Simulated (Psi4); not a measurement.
H₂Al₂Br₄O₂, singlet, geometry from GFN2-xTB (such geometries of metal compounds can be far from the true shape); BLYP/STO-3G in Psi4 1.11.

Psi4 was given this input:
```
memory 2 GB

molecule mol {
0 1
  Al    1.387010    0.112336   -0.009466
  Al   -1.387010   -0.112336    0.009466
  O    -0.098476    1.214912   -0.011604
  H    -0.176184    2.173599   -0.020761
  Br    2.468729    0.218773    1.954313
  Br    2.445030    0.179198   -1.987849
  O     0.098476   -1.214912    0.011604
  H     0.176184   -2.173599    0.020761
  Br   -2.445030   -0.179198    1.987849
  Br   -2.468729   -0.218773   -1.954313
}

set basis sto-3g
set reference rks
set scf_type pk
set puream true
set d_convergence 1e-8
set dft_radial_points 99
set dft_spherical_points 590

energy('blyp')
print_variables()
```

The log (banner, timings and long lists left out):

```
   => Loading Basis Set <=

    Name: STO-3G
    Role: ORBITAL
    Keyword: BASIS

         ---------------------------------------------------------
                                   SCF
               by Justin Turney, Rob Parrish, Andy Simmonett
                          and Daniel G. A. Smith
                              RKS Reference
         ---------------------------------------------------------

  ==> Geometry <==

    Molecular point group: ci
    Full point group: Ci

    Geometry (in Angstrom), charge = 0, multiplicity = 1:

       Center              X                  Y                   Z               Mass
    ------------   -----------------  -----------------  -----------------  -----------------
         AL           1.387010000000     0.112336000000    -0.009466000000    26.981538530000
         AL          -1.387010000000    -0.112336000000     0.009466000000    26.981538530000
         O           -0.098476000000     1.214912000000    -0.011604000000    15.994914619570
         H           -0.176184000000     2.173599000000    -0.020761000000     1.007825032230
         BR           2.468729000000     0.218773000000     1.954313000000    78.918337600000
         BR           2.445030000000     0.179198000000    -1.987849000000    78.918337600000
         O            0.098476000000    -1.214912000000     0.011604000000    15.994914619570
         H            0.176184000000    -2.173599000000     0.020761000000     1.007825032230
         BR          -2.445030000000    -0.179198000000     1.987849000000    78.918337600000
         BR          -2.468729000000    -0.218773000000    -1.954313000000    78.918337600000

  Running in ci symmetry.

  Rotational constants: A =      0.01313  B =      0.00811  C =      0.00519 [cm^-1]
  Rotational constants: A =    393.68081  B =    243.00672  C =    155.54035 [MHz]
  Nuclear repulsion = 2024.710979629974190

  Charge       = 0
  Multiplicity = 1
  Electrons    = 184
  Nalpha       = 92
  Nbeta        = 92

  ==> Algorithm <==

  SCF Algorithm Type is PK.
  DIIS enabled.
  MOM disabled.
  Fractional occupation disabled.
  Guess Type is SAD.
  Energy threshold   = 1.00e-06
  Density threshold  = 1.00e-08
  Integral threshold = 1.00e-12

  ==> Primary Basis <==

  Basis Set: STO-3G
    Blend: STO-3G
    Number of shells: 50
    Number of basis functions: 102
    Number of Cartesian functions: 106
    Spherical Harmonics?: true
    Max angular momentum: 2

  ==> DFT Potential <==

   => LibXC <=

    Version 7.1.2
    S. Lehtola, C. Steigemann, M. J. T. Oliveira, and M. A. L. Marques,  SoftwareX 7, 1–5 (2018) (10.1016/j.softx.2017.11.002)

   => Composite Functional: BLYP <=

    BLYP GGA Exchange-Correlation Functional

    P.J. Stephens et. al., J. Phys. Chem., 98, 11623-11627, 1994
    B. Miehlich et. al., Chem. Phys. Lett., 157(3), 200-206 1989

    Deriv               =              1
    GGA                 =           TRUE
    Meta                =          FALSE

    Exchange Hybrid     =          FALSE
    MP2 Hybrid          =          FALSE

   => Exchange Functionals <=

    1.0000     XC_GGA_X_B88

   => Correlation Functionals <=

    1.0000     XC_GGA_C_LYP

   => LibXC Density Thresholds  <==

    XC_GGA_C_LYP:  1.00E-14
    XC_GGA_X_B88:  1.00E-15

   => Molecular Quadrature <=

    Radial Scheme          =       TREUTLER
    Pruning Scheme         =           NONE
    Nuclear Scheme         =       TREUTLER

    Blocking Scheme        =         OCTREE
    BS radius alpha        =              1
    Pruning alpha          =              1
    Radial Points          =             99
    Spherical Points       =            590
    Total Points           =         516808
    Total Blocks           =           3754
    Max Points             =            256
    Max Functions          =             53
    Weights Tolerance      =       1.00E-15

  ==> Integral Setup <==

  Using in-core PK algorithm.
   Calculation information:
      Number of atoms:                  10
      Number of AO shells:              50
      Number of primitives:            150
      Number of atomic orbitals:       106
      Number of basis functions:       102

      Integral cutoff                 1.00e-12
      Number of threads:                 1

  Performing in-core PK
  Using 27599262 doubles for integral storage.
  We computed 297534 shell quartets total.
  Whereas there are 813450 unique shell quartets.

  ==> DiskJK: Disk-Based J/K Matrices <==

    J tasked:                  Yes
    K tasked:                   No
    wK tasked:                  No
    Schwarz Cutoff:          1E-12

  Minimum eigenvalue in the overlap matrix is 3.4592505652E-01.
  Reciprocal condition number of the overlap matrix is 1.7561879526E-01.
    Using symmetric orthogonalization.

  ==> Pre-Iterations <==

  SCF Guess: Superposition of Atomic Densities via on-the-fly atomic UHF (no occupation information).

   -------------------------
    Irrep   Nso     Nmo
   -------------------------
     Ag        51      51
     Au        51      51
   -------------------------
    Total     102     102
   -------------------------

  ==> Iterations <==

                        Total Energy        Delta E     RMS |[F,P]|

   @RKS iter SAD: -10807.05952555446129   -1.08071e+04   0.00000e+00
   @RKS iter   1: -10812.08273453843867   -5.02321e+00   8.70393e-03 ADIIS/DIIS
   @RKS iter   2: -10811.73600467148935    3.46730e-01   1.32061e-02 ADIIS/DIIS
   @RKS iter   3: -10812.45024909197127   -7.14244e-01   1.73007e-03 ADIIS/DIIS
   @RKS iter   4: -10812.45623239292945   -5.98330e-03   1.00758e-03 ADIIS/DIIS
   @RKS iter   5: -10812.45978013628155   -3.54774e-03   3.91945e-05 DIIS
   @RKS iter   6: -10812.45978781332087   -7.67704e-06   2.43919e-06 DIIS
   @RKS iter   7: -10812.45978784927865   -3.59578e-08   3.99640e-07 DIIS
   @RKS iter   8: -10812.45978784999716   -7.18501e-10   9.30674e-09 DIIS
  Energy and wave function converged.

  ==> Post-Iterations <==

   Electrons on quadrature grid:
      Ntotal   =  184.0000042186 ; deviation = 4.219e-06

    Orbital Energies [Eh]
    ---------------------

    Doubly Occupied:

[...]
    Virtual:

[...]
      51Ag     0.407616

    Final Occupation by Irrep:
             Ag    Au
    DOCC [    46,   46 ]
    NA   [    46,   46 ]
    NB   [    46,   46 ]

  @RKS Final Energy: -10812.45978784999716

   => Energetics <=

    Nuclear Repulsion Energy =           2024.7109796299741902
    One-Electron Energy =              -19174.4788714336027624
    Two-Electron Energy =                6760.2926277071110235
    DFT Exchange-Correlation Energy =    -422.9845237534786975
    Empirical Dispersion Energy =           0.0000000000000000
    VV10 Nonlocal Energy =                  0.0000000000000000
    Total Energy =                     -10812.4597878499971557

Computation Completed

Properties will be evaluated at   0.000000,   0.000000,   0.000000 [a0]

Properties computed using the SCF density matrix

 Multipole Moments:

 ------------------------------------------------------------------------------------
     Multipole            Electronic (a.u.)      Nuclear  (a.u.)        Total (a.u.)
 ------------------------------------------------------------------------------------

 L = 1.  Multiply by 2.5417464519 to convert [e a0] to [Debye]
 Dipole X            :          0.0000000            0.0000000            0.0000000
 Dipole Y            :          0.0000000            0.0000000            0.0000000
 Dipole Z            :          0.0000000            0.0000000            0.0000000
 Magnitude           :                                                    0.0000000

 ------------------------------------------------------------------------------------

  Variable Map:
  ----------------------------------------------------------------------------
[...]
  Array Variable Map:
  ----------------------------------------------------------------------------
[...]
[...]
```
